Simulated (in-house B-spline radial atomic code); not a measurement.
No²⁺. Computed with a B-spline radial atomic code. Model: all-electron spherical atom, spin shells full or empty, radial basis limit, no spin-orbit coupling, Breit or QED, empty-state partial waves extrapolated as (l+1/2)^-4, RPA, G0W0 and static COHSEX of the highest shell as one setting changes (uncorrelated shells keep exact exchange).

Without the two-electron picture change, core correlation of heavy ions comes too large.

Given: element No; charge 2; filled core Rn; hamiltonian one-electron scalar X2C; mean-field start PBE; highest l of empty states 9; nuclear rms radius 5.8989 fm; highest mean-field shell 5f.

Shell: 5f 7 7 (electrons up and down).

```
lowest nl shells left uncorrelated  RPA correlation energy (hartree)  G0W0 level (eV)  G0W0 minus most complete (meV)  COHSEX level (eV)  linearised minus solved G0W0 (meV)
                                 0                           -9.8528          -27.955                               0            -33.915                              -151.5
                                 1                           -9.5019          -27.955                               0            -33.915                              -151.5
                                 2                           -9.2625          -27.955                             0.1            -33.915                              -151.5
                                 3                           -8.5842          -27.954                             0.5            -33.914                              -151.5
                                 4                                 ?                ?                               ?                  ?                                   ?
                                 5                           -7.7193          -27.949                             6.1            -33.911                              -151.1
                                 6                           -6.6084          -27.948                             6.8            -33.952                              -151.1
                                 7                           -6.4168          -27.945                            10.2            -33.942                              -150.9
                                 8                            -5.833          -27.933                              22            -33.909                              -150.3
                                 9                            -4.806          -27.909                            46.1             -33.85                              -148.9
                                10                                 ?                ?                               ?                  ?                                   ?
                                11                           -3.1771          -27.867                            87.6            -33.694                              -146.6
                                12                            -2.685          -27.848                           106.9            -33.671                              -145.8
                                13                           -1.7811          -28.161                          -206.5            -34.218                              -168.8
                                14                           -1.5944          -28.145                          -189.9            -34.103                                -174
                                15                          -0.94763          -28.196                          -241.7            -33.643                              -205.4
```

Task: What follows for lowest nl shells left uncorrelated = 10?

Result: RPA correlation energy -3.3292 hartree; G0W0 level -27.88 eV; G0W0 minus most complete 74.3 meV; COHSEX level -33.715 eV; linearised minus solved G0W0 -147.3 meV.

Task: What follows for lowest nl shells left uncorrelated = 4?

Result: RPA correlation energy -8.3751 hartree; G0W0 level -27.953 eV; G0W0 minus most complete 1.6 meV; COHSEX level -33.913 eV; linearised minus solved G0W0 -151.4 meV.

Cost: 16 timed runs behind this took 1.2 to 6.1 s of wall time each (median 3.5 s), on one thread of Intel Xeon Platinum 8488C (Sapphire Rapids). The hosts were shared with other jobs, which can slow a run.
